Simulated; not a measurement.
C$_{8}$H$_{18}$O$_{3}$S, SMILES `CCCCOS(=O)OCCCC`, relaxed with RKS PBE-D4/def2-SVP in the Gaussian-basis code of the program from a rough embedded geometry. The force threshold is 0.03 eV/Å; the program also tests the step.

Charge 0, multiplicity 1.

Start:

```xyz
30

C     3.267   -0.440   -1.591
C     1.906    0.220   -1.410
C     1.616    1.231   -2.516
C     0.213    1.825   -2.396
O     0.079    2.558   -1.199
S    -1.297    2.279   -0.317
O    -1.151    3.119    0.833
O    -1.041    0.709    0.174
C    -0.532    0.460    1.466
C    -1.487   -0.422    2.264
C    -1.632   -1.808    1.641
C    -2.604   -2.682    2.423
H     4.059    0.306   -1.574
H     3.313   -0.966   -2.542
H     3.453   -1.156   -0.793
H     1.877    0.736   -0.449
H     1.125   -0.544   -1.406
H     1.699    0.751   -3.493
H     2.344    2.043   -2.468
H     0.022    2.501   -3.239
H    -0.533    1.020   -2.416
H     0.441   -0.032    1.361
H    -0.392    1.422    1.975
H    -2.463    0.066    2.305
H    -1.105   -0.508    3.283
H    -1.980   -1.696    0.613
H    -0.652   -2.291    1.610
H    -3.591   -2.225    2.451
H    -2.692   -3.663    1.961
H    -2.259   -2.814    3.446
```

| step | energy (eV) | largest force (eV/Å) | largest move (Å) |
| --- | --- | --- | --- |
| 1 | -25528.4255 | 2.283 | 0.000 |
| 2 | -25528.6825 | 1.171 | 0.068 |
| 3 | -25528.7490 | 0.227 | 0.071 |
| 4 | -25528.7567 | 0.152 | 0.054 |
| 5 | -25528.7629 | 0.081 | 0.053 |
| 6 | -25528.7657 | 0.068 | 0.054 |
| 7 | -25528.7682 | 0.054 | 0.091 |
| 8 | -25528.7695 | 0.048 | 0.056 |
| 9 | -25528.7717 | 0.072 | 0.110 |
| 10 | -25528.7732 | 0.097 | 0.087 |
| 11 | -25528.7750 | 0.104 | 0.085 |
| 12 | -25528.7769 | 0.100 | 0.117 |
| 13 | -25528.7785 | 0.078 | 0.046 |
| 14 | -25528.7811 | 0.045 | 0.103 |
| 15 | -25528.7827 | 0.046 | 0.147 |
| 16 | -25528.7833 | 0.050 | 0.049 |
| 17 | -25528.7838 | 0.033 | 0.051 |
| 18 | -25528.7840 | 0.016 | 0.063 |

End:

```xyz
30

C     3.774   -0.038   -1.752
C     2.311    0.283   -1.443
C     1.645    1.150   -2.515
C     0.193    1.496   -2.215
O     0.159    2.282   -1.009
S    -1.369    2.392   -0.258
O    -1.059    3.211    0.937
O    -1.544    0.771    0.204
C    -0.663    0.304    1.256
C    -1.466   -0.532    2.240
C    -2.115   -1.773    1.618
C    -2.933   -2.591    2.616
H     4.380    0.888   -1.837
H     3.876   -0.588   -2.712
H     4.232   -0.664   -0.959
H     2.235    0.809   -0.468
H     1.732   -0.662   -1.329
H     1.672    0.633   -3.500
H     2.216    2.096   -2.643
H    -0.256    2.070   -3.057
H    -0.405    0.565   -2.074
H     0.148   -0.293    0.783
H    -0.204    1.181    1.762
H    -2.246    0.116    2.698
H    -0.783   -0.831    3.067
H    -2.758   -1.449    0.772
H    -1.320   -2.410    1.168
H    -3.755   -1.986    3.055
H    -3.392   -3.481    2.139
H    -2.305   -2.950    3.459
```

Hardware: 11 threads of an AMD EPYC 7R13 on a shared host and a whole NVIDIA H100 80 GB. Wall time 18 s, peak host memory 0.93 GiB.
